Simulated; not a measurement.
The nobelium ion No0.5+, 101.5 electrons, occupied as [Rn] 5f12.5 6d1 7s2 (fractional occupations, a model configuration).

Calculated with a radial shooting solver on a logarithmic mesh with Libxc functionals: Dirac Kohn-Sham, PBE, spin-unpolarised, spherical densities, point nucleus; open shells are shared between the two j in proportion to 2j + 1.

Energy parts (eV):
total: -1001693.13
kinetic: 1320770.67
electron-nucleus: -2673228.13
Hartree: 366643.90
exchange-correlation: -15879.57

Orbitals (lengths in bohr, moments of r in powers of bohr; r(max) is where P^2 peaks):
[
 {"orbital": "1s1/2", "occ.": "2", "eigenvalue (eV)": "-150011.6", "r(max)": "0.006594"},
 {"orbital": "2s1/2", "occ.": "2", "eigenvalue (eV)": "-29188.93", "r(max)": "0.04101"},
 {"orbital": "2p1/2", "occ.": "2", "eigenvalue (eV)": "-28212.70", "r(max)": "0.02829"},
 {"orbital": "2p3/2", "occ.": "4", "eigenvalue (eV)": "-21712.94", "r(max)": "0.03864"},
 {"orbital": "3s1/2", "occ.": "2", "eigenvalue (eV)": "-7605.879", "r(max)": "0.1167"},
 {"orbital": "3p1/2", "occ.": "2", "eigenvalue (eV)": "-7166.929", "r(max)": "0.1073"},
 {"orbital": "3p3/2", "occ.": "4", "eigenvalue (eV)": "-5628.881", "r(max)": "0.1276"},
 {"orbital": "3d3/2", "occ.": "4", "eigenvalue (eV)": "-4972.851", "r(max)": "0.09731"},
 {"orbital": "3d5/2", "occ.": "6", "eigenvalue (eV)": "-4682.914", "r(max)": "0.1025"},
 {"orbital": "4s1/2", "occ.": "2", "eigenvalue (eV)": "-2055.252", "r(max)": "0.2587"},
 {"orbital": "4p1/2", "occ.": "2", "eigenvalue (eV)": "-1852.600", "r(max)": "0.2539"},
 {"orbital": "4p3/2", "occ.": "4", "eigenvalue (eV)": "-1431.323", "r(max)": "0.2920"},
 {"orbital": "4d3/2", "occ.": "4", "eigenvalue (eV)": "-1121.802", "r(max)": "0.2784"},
 {"orbital": "4d5/2", "occ.": "6", "eigenvalue (eV)": "-1048.126", "r(max)": "0.2888"},
 {"orbital": "4f5/2", "occ.": "6", "eigenvalue (eV)": "-640.2962", "r(max)": "0.2400"},
 {"orbital": "4f7/2", "occ.": "8", "eigenvalue (eV)": "-619.5864", "r(max)": "0.2445"},
 {"orbital": "5s1/2", "occ.": "2", "eigenvalue (eV)": "-484.2972", "r(max)": "0.5241"},
 {"orbital": "5p1/2", "occ.": "2", "eigenvalue (eV)": "-400.0791", "r(max)": "0.5342"},
 {"orbital": "5p3/2", "occ.": "4", "eigenvalue (eV)": "-289.0108", "r(max)": "0.6092"},
 {"orbital": "5d3/2", "occ.": "4", "eigenvalue (eV)": "-168.2948", "r(max)": "0.6418"},
 {"orbital": "5d5/2", "occ.": "6", "eigenvalue (eV)": "-151.9791", "r(max)": "0.6649"},
 {"orbital": "5f5/2", "occ.": "5.35714", "eigenvalue (eV)": "-18.3553", "r(max)": "0.7716"},
 {"orbital": "5f7/2", "occ.": "7.14286", "eigenvalue (eV)": "-15.8540", "r(max)": "0.7879"},
 {"orbital": "6s1/2", "occ.": "2", "eigenvalue (eV)": "-74.0328", "r(max)": "1.090"},
 {"orbital": "6p1/2", "occ.": "2", "eigenvalue (eV)": "-48.3836", "r(max)": "1.175"},
 {"orbital": "6p3/2", "occ.": "4", "eigenvalue (eV)": "-30.5868", "r(max)": "1.391"},
 {"orbital": "6d3/2", "occ.": "0.4", "eigenvalue (eV)": "-5.6587", "r(max)": "1.930"},
 {"orbital": "6d5/2", "occ.": "0.6", "eigenvalue (eV)": "-4.8080", "r(max)": "2.077"},
 {"orbital": "7s1/2", "occ.": "2", "eigenvalue (eV)": "-8.3846", "r(max)": "2.835"}
]

The highest occupied level is 6d5/2 at -4.808 eV. The density falls to 0.001 e/bohr^3 at r = 4.81 bohr.

The calculation behind this needed 0.32 s (wall time) on one thread (processor not recorded).
